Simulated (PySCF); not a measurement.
This PySCF input asks for the NMR shieldings of `O=CN[C@@H]1C=C[C@@H]1C(F)F`, C$_{6}$H$_{7}$F$_{2}$NO; the geometry comes from GFN2-xTB.

```python
import basis_set_exchange as bse
import numpy as np
from pyscf import gto, dft
from pyscf.prop import nmr

atoms = """
O     2.487666    1.600986   -1.071394
C     2.297526    0.413611   -1.127998
N     1.357085   -0.254667   -0.428189
C     0.466595    0.412624    0.477637
C     0.018263   -0.366367    1.689211
C    -1.273352   -0.306385    1.380290
C    -1.057580    0.458550    0.096776
C    -1.427897   -0.254647   -1.191703
F    -1.073539   -1.565866   -1.160605
F    -2.767450   -0.235354   -1.383809
H     2.891111   -0.262842   -1.768428
H     1.232266   -1.246853   -0.555495
H     0.891054    1.400808    0.674310
H     0.580375   -0.787858    2.500228
H    -2.179976   -0.646940    1.841922
H    -1.496498    1.457665    0.061996
H    -0.952646    0.195566   -2.078262
"""
names = dict.fromkeys(["O", "C", "N", "F", "H"], "pcSseg-1")
basis = {el: gto.basis.parse(bse.get_basis(n, elements=[el], fmt="nwchem")) for el, n in names.items()}
mol = gto.M(atom=atoms, basis=basis, charge=0, verbose=0)
mf = dft.RKS(mol, xc="PBE0")
mf.grids.level = 2
mf.grids.alignment = dft.numint.BLKSIZE   # the property module wants whole blocks of grid points
mf.conv_tol = 1e-9
mf.kernel()

calc = nmr.RKS(mf)   # GIAO
C = mf.mo_coeff
Co = C[:, mf.mo_occ > 0]
resp = mf.gen_response(singlet=True, hermi=2)
def vind(x):   # induced exchange potential for any number of trial vectors
    d = np.einsum("pi,xij,qj->xpq", C, 2 * x.reshape(-1, C.shape[1], Co.shape[1]), Co, optimize=True)
    return np.einsum("xpq,pi,qj->xij", resp(d - d.transpose(0, 2, 1)), C, Co, optimize=True).ravel()
mo1, _ = nmr.rhf.solve_mo1(calc, with_cphf=vind)
sigma = calc.kernel(mo1)
for i, s in enumerate(sigma):   # ppm
    w = np.linalg.eigvalsh((s + s.T) / 2)
    print("%2d %-2s iso %8.1f  s11 %8.1f  s22 %8.1f  s33 %8.1f" % (i, mol.atom_pure_symbol(i), w.mean(), *w))
```

Task: Give the expected output.

Result: 
```
 0 O  iso    -86.8  s11   -405.9  s22   -205.1  s33    350.6
 1 C  iso     26.2  s11    -70.1  s22     53.3  s33     95.3
 2 N  iso    123.5  s11     16.4  s22    143.9  s33    210.2
 3 C  iso    137.1  s11    110.7  s22    143.3  s33    157.3
 4 C  iso     37.7  s11    -70.7  s22     41.8  s33    141.9
 5 C  iso     40.1  s11    -77.3  s22     42.2  s33    155.5
 6 C  iso    131.6  s11    120.0  s22    132.0  s33    142.8
 7 C  iso     64.6  s11     45.5  s22     65.0  s33     83.4
 8 F  iso    317.7  s11    211.1  s22    335.9  s33    406.1
 9 F  iso    315.9  s11    197.3  s22    330.8  s33    419.5
10 H  iso     23.5  s11     19.6  s22     23.2  s33     27.6
11 H  iso     26.7  s11     22.6  s22     28.5  s33     29.0
12 H  iso     26.0  s11     21.8  s22     26.7  s33     29.7
13 H  iso     25.3  s11     24.1  s22     24.7  s33     27.1
14 H  iso     25.1  s11     23.2  s22     25.3  s33     26.9
15 H  iso     28.2  s11     24.9  s22     28.1  s33     31.6
16 H  iso     25.6  s11     22.7  s22     26.2  s33     27.9
```

These numbers come from an equivalent density-fitted implementation of the same equations, which agrees with the script to about 0.01 ppm for H and up to a few tenths of a ppm for heavy atoms, so last digits may differ.

Task: Turn these shieldings into chemical shifts. References, each an isolated molecule treated in the same way: $^{17}$O (σref 336.08) against H2O; TMS for $^{13}$C (σref 186.93) and $^{1}$H (σref 31.72); $^{15}$N (σref 267.73) against NH3; $^{19}$F (σref 170.95) vs CFCl3.

Result: Averaging equivalent atoms: O 0: 422.9; C 1: 160.7; C 4: 149.3; C 5: 146.8; C 7: 122.3; C 6: 55.3; C 3: 49.8; N 2: 144.2; F 9: -144.9; F 8: -146.8; H 10: 8.24; H 14: 6.58; H 13: 6.40; H 16: 6.11; H 12: 5.67; H 11: 5.01; H 15: 3.49 ppm. Unscaled 19F shifts against computed CFCl3 carry errors that often reach 10 to 50 ppm. Unscaled 17O shifts of doubly bonded oxygen tend to come out too high, by tens of ppm or more. Experimental scales use liquid or dissolved standards, which lie at an offset from isolated NH3 (liquid NH3: subtract about 20 ppm) and H2O (liquid H2O: subtract about 36 ppm).

Size and cost of the density-fitted run: 205 basis functions, 120 s wall time (96 s CPU) on 1 thread of an Intel Xeon, shared host; peak memory 0.94 GiB.
